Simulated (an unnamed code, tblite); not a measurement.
Series W(CH)X3: gap (eV) at several levels, gas phase, relaxed structures; the unnamed code, xTB through tblite. Core potentials for W in the def2 sets, no spin–orbit coupling. Names give formal oxidation states. A dash marks a value that wasn't run or was left out as unsound. The structures are stationary points that may keep the symmetry of their start. Remarks come from the PBE and PBE0 runs and from stability tests at other levels; not every state was tested.

| species | state | geometry | GFN1-xTB | PBE-D4/def2-SVP | PBE-D4/def2-TZVP | r2SCAN-D4/def2-TZVP | r2SCANh-D4/def2-TZVP | remarks |
| --- | --- | --- | --- | --- | --- | --- | --- | --- |
| W(CH)Cl3 (CHCl3W) | singlet | PBE-D4/def2-SVP | 3.15 | 2.76 | 2.68 | 3.01 | – | restricted SCF unstable in HF |
| W(CH)F3 (CHF3W) | singlet | r2SCAN-D4/def2-SVP | 3.82 | 3.71 | 3.62 | 4.02 | 4.86 | restricted SCF unstable in HF |
| W(CH)(OH)3 (CH4O3W) | singlet | PBE0-D4/def2-SVP | 4.51 | 4.56 | 4.43 | 4.81 | 5.60 | restricted SCF unstable in HF |
| W(CH)(NH2)3 (CH7N3W) | singlet | PBE0-D4/def2-SVP | 4.21 | 4.46 | 4.40 | 4.89 | 5.58 | restricted SCF unstable in HF |
| W(CH)Me3 (C4H10W) | singlet | PBE-D4/def2-SVP | 3.35 | 3.42 | 3.34 | 3.66 | 4.39 | restricted SCF unstable in HF |

Question: Estimate the column for PBE0-D4/def2-TZVPD.

Answer: W(CH)Cl3 (CHCl3W) 4.68; W(CH)F3 (CHF3W) 5.85; W(CH)(OH)3 (CH4O3W) 6.42; W(CH)(NH2)3 (CH7N3W) 6.10; W(CH)Me3 (C4H10W) 5.28.

Over the 4 species that have every level, the mean is 3.97 at GFN1-xTB, 4.04 at PBE-D4/def2-SVP, 3.95 at PBE-D4/def2-TZVP, 4.35 at r2SCAN-D4/def2-TZVP, 5.11 at r2SCANh-D4/def2-TZVP, 5.91 at PBE0-D4/def2-TZVPD. Orbital gaps grow with the share of exact exchange and aren't one observable across functionals.

Run times: 76 timed runs behind this (inputs of 6 to 15 atoms), on 1 to 4 threads of various Arm Neoverse and Intel Xeon processors. Among them: r2SCAN-D4/def2-TZVP single point in the unnamed code (13 runs), 1.4 to 52 s each on 4 threads. Each time covers all that its run computed. The hosts were shared with other jobs. The unnamed code was a development build.
